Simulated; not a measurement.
Program: an electronic-structure code. Geometries: PBE0-D4/def2-TZVP. ΔE: electronic, gas phase. CBS: MP2 limit from def2 TZ/QZ plus the TZ coupled-cluster correction, frozen cores. This one scheme is used for every species. DFT in def2-TZVPP. Elements past krypton have def2 core potentials. For I outer-core shells are correlated without core-valence functions, which leaves a few kJ/mol of doubt a bond. One conformer a species, not always the lowest.

`OC[SiH](O)F` + HI → `O[SiH](F)I` + CH₃OH  (ligand exchange at the Si–C bond)

CCSD(T)/CBS gives -23.4 kcal/mol.

Q: Another level gave -22.1 kcal/mol. Which?
A. LC-ωPBE/def2-TZVPP
B. revPBE/def2-TZVPP
C. RPA@PBE/def2-TZVPP
D. HF/def2-TZVPP

A: A. LC-ωPBE -22.1, RPA@PBE/def2-TZVPP -20.0, revPBE -23.3, HF/def2-TZVPP -24.6 kcal/mol.

Largest T1 diagnostic among the species: 0.011.

At CCSD(T), def2-SVP lies +4.0 kcal/mol from the extrapolated value and def2-TZVPP +2.0 kcal/mol. From BLYP to BHLYP (50 % exact exchange), in def2-TZVPP and without D4, ΔE moves by −1.2 kcal/mol.

CCSD(T)/CBS has its own doubt, a few kJ/mol and more with outer-core shells, so smaller differences from it don't rank the levels.

Wall times of runs on species here (2 to 10 atoms): CCSD(T)/def2-SVP single point (4 runs), 0.35 to 4.1 s each; PBE0-D4/def2-TZVP vibrational analysis (4 runs), 3.6 to 99 s each. They ran on 2 to 4 threads of Arm Neoverse V1 (where recorded). Some hosts were shared with other jobs. The program was a development build.
